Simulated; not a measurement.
Consider the ligand exchange at a Ga–C bond: `C=CN[CH2][GaH2]` + H₂S → `[SH][GaH2]` + `C=CNC`.

Calculated with an electronic-structure code (gas phase, PBE0-D4/def2-TZVP geometries, no zero-point term in ΔE). CBS: MP2 limit from def2 TZ/QZ plus the TZ coupled-cluster correction, frozen cores. This one scheme is used for every species. For Ga outer-core shells are correlated without core-valence functions, which leaves a few kJ/mol of doubt a bond. Scalar relativity is left out up to krypton. Each species was taken in one conformer, which may not be the lowest.

```json
{"species": "`C=CN[CH2][GaH2]`", "CCSD(T)/CBS(def2) energy (Eh)": "-2097.57295"}
{"species": "H₂S", "CCSD(T)/CBS(def2) energy (Eh)": "-398.97279"}
{"species": "`[SH][GaH2]`", "CCSD(T)/CBS(def2) energy (Eh)": "-2323.53734"}
{"species": "`C=CNC`", "CCSD(T)/CBS(def2) energy (Eh)": "-173.03872"}
```

(1) Work out ΔE.

Largest T1 diagnostic among the species: 0.015.

Answers

(1) ΔE = (-2323.53734) + (-173.03872) − (-2097.57295) − (-398.97279) = -0.03032 Eh = -0.83 eV.

In def2-TZVPP, CCSD(T) changes the Hartree–Fock value by +0.53 eV (the triples alone add +0.08 eV) and MP2 changes it by +0.57 eV. The D4 term adds +0.13 eV with B3LYP and +0.07 eV with PBE0; it sums over pairs of atoms, weighted by their polarisabilities, and B3LYP, whose exchange is more repulsive, gets the larger term.

B3LYP here is the variant with VWN-RPA as its local correlation; programs differ in this.

Wall times of runs on species here (3 to 13 atoms): PBE0-D4/def2-TZVPP single point (4 runs), 0.25 to 3 s each on 2 threads, plus one NVIDIA H100 GPU for one of the runs; PBE0-D4/def2-TZVP vibrational analysis (3 runs), 2.9 s to 2.2 min each on 2 threads. The processor was AMD EPYC 7R13 (where recorded). Some hosts and some GPUs were shared, and the program was a development build.
